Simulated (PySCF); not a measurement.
Computed properties of C5H6O2, SMILES O=CCC1=COC1

C5H6O2, SMILES O=CCC1=COC1. Geometry optimised at PBE0-D3(BJ)/def2-SVP. The structure was generated by enumeration, and PubChem lists no compound with its InChIKey, so it may never have been made. Other conformers were not sampled. All values are computed for the isolated molecule unless a solvent is named; none is compared with measurement here.

**Structure.** All 33 harmonic modes at PBE0-D3(BJ)/def2-SVP (PySCF) are real, so it is a minimum. With heavy atoms numbered as in [O:1]=[CH:2][CH2:3][C:4]1=[CH:5][O:6][CH2:7]1, the shortest bond between them is O1–C2 at 1.200 Å and the longest C2–C3 at 1.515 Å.

**Vibrations.** The strongest infrared lines (harmonic, unscaled, degenerate partners summed) lie at 1888 cm⁻¹ (229 km/mol, C 60 %, O 38 %), 2906 cm⁻¹ (96 km/mol, H 92 %), 1097 cm⁻¹ (77 km/mol, C 50 %, H 35 %, O 15 %). The softest mode is at 45 cm⁻¹ and the zero-point energy is 63.5 kcal/mol.

**Electronic structure.** PBE0/def2-TZVP (PySCF) places the frontier levels at -6.65 and -0.96 eV, a gap of 5.69 eV, and gives a dipole moment of 1.98 D and a mean polarisability of 63.1 bohr³. PBE/def2-TZVP (PySCF) at the same geometry gives -5.40 and -2.08 eV, so its gap is 2.37 eV narrower. An orbital gap is neither the optical nor the fundamental gap.

**Excitations.** TDDFT-B3LYP/def2-SVPD (PySCF) has S1 at 4.07 eV (305 nm, f = 0.019, weak); the most intense of the 10 singlets computed lies at 6.10 eV (f = 0.07). T1 (TDA) is at 3.46 eV. TDDFT-PBE/def2-SVPD (PySCF) puts S1 at 3.53 eV. No vertical singlet excitation falls in the visible range (under 3.1 eV).

**NMR.** GIAO shifts at B3LYP/pcSseg-1 (PySCF) (non-relativistic, atoms alike by connectivity averaged): ¹³C from 47.4 to 201.7 ppm against TMS; ¹H from 3.2 to 9.7 ppm against TMS.
